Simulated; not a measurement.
Values are calculated unless marked as measured or tabulated.
Po VI, 79 electrons, occupied as [Xe] 4f14 5d10 6s1 (the NIST ground configuration).

Code: a radial shooting solver on a logarithmic mesh with Libxc functionals. Model: scalar-relativistic Kohn-Sham, BLYP, spin-polarised, spherical densities, point nucleus; open shells are filled with parallel spins first (spin-orbit coupling, left out, can overturn this in heavy ions).

Energy parts (eV):
total: -603778.93
kinetic: 687712.64
electron-nucleus: -1507056.00
Hartree: 226510.13
exchange-correlation: -10945.71

Orbitals (lengths in bohr, moments of r in powers of bohr; <r^-3> diverges for s and p1/2; r(90%) holds 90 % of the orbital's charge):
\begin{tabular}{lrrrrrr}
orbital & occ. & eigenvalue (eV) & <r^-3> & r(90%) & <r^2> & <r> \\ \hline
1s up & 1 & -93354.90 & - & 0.0285 & 0.0003351 & 0.01553 \\
1s down & 1 & -93354.85 & - & 0.0285 & 0.0003351 & 0.01553 \\
2s up & 1 & -16894.07 & - & 0.102 & 0.005069 & 0.06535 \\
2s down & 1 & -16894.05 & - & 0.102 & 0.005069 & 0.06535 \\
2p up & 3 & -14414.60 & 32590 & 0.0974 & 0.004358 & 0.05967 \\
2p down & 3 & -14414.58 & 32590 & 0.0974 & 0.004358 & 0.05967 \\
3s up & 1 & -4141.751 & - & 0.247 & 0.03256 & 0.1687 \\
3s down & 1 & -4141.725 & - & 0.247 & 0.03256 & 0.1687 \\
3p up & 3 & -3436.173 & 7632 & 0.256 & 0.03395 & 0.1711 \\
3p down & 3 & -3436.147 & 7632 & 0.256 & 0.03395 & 0.1711 \\
3d up & 5 & -2739.658 & 911.5 & 0.240 & 0.02814 & 0.1551 \\
3d down & 5 & -2739.634 & 911.5 & 0.240 & 0.02814 & 0.1551 \\
4s up & 1 & -1005.237 & - & 0.530 & 0.1544 & 0.3700 \\
4s down & 1 & -1005.196 & - & 0.530 & 0.1544 & 0.3700 \\
4p up & 3 & -774.1816 & 1904 & 0.572 & 0.1776 & 0.3954 \\
4p down & 3 & -774.1354 & 1904 & 0.572 & 0.1775 & 0.3954 \\
4d up & 5 & -513.8758 & 202.4 & 0.616 & 0.1979 & 0.4143 \\
4d down & 5 & -513.8228 & 202.4 & 0.616 & 0.1979 & 0.4143 \\
4f up & 7 & -228.1067 & 42.15 & 0.676 & 0.2188 & 0.4288 \\
4f down & 7 & -228.0493 & 42.16 & 0.676 & 0.2188 & 0.4288 \\
5s up & 1 & -226.5611 & - & 1.15 & 0.7307 & 0.8080 \\
5s down & 1 & -226.4574 & - & 1.15 & 0.7301 & 0.8078 \\
5p up & 3 & -160.6166 & 377.9 & 1.32 & 0.9483 & 0.9181 \\
5p down & 3 & -160.4656 & 378.7 & 1.32 & 0.9456 & 0.9170 \\
5d up & 5 & -87.0054 & 28.51 & 1.70 & 1.507 & 1.149 \\
5d down & 5 & -86.6256 & 28.79 & 1.69 & 1.494 & 1.144 \\
6s up & 1 & -66.2044 & - & 2.59 & 3.748 & 1.837 \\
6s down & 0 & -65.2229 & - & 2.61 & 3.770 & 1.841 \\
\end{tabular}

The highest occupied level is 6s up at -66.204 eV. Spin moment in Bohr magnetons: 1. For comparison, the ionisation energy in NIST's Atomic Spectra Database is 69 eV (theoretical). In exact Kohn-Sham theory the highest level is minus the ionisation energy, but local and semilocal functionals leave it too shallow, through self-interaction and a potential that decays too fast; potentials with the right tail come closer.

The calculation behind this needed 0.29 s on one thread (processor not recorded).
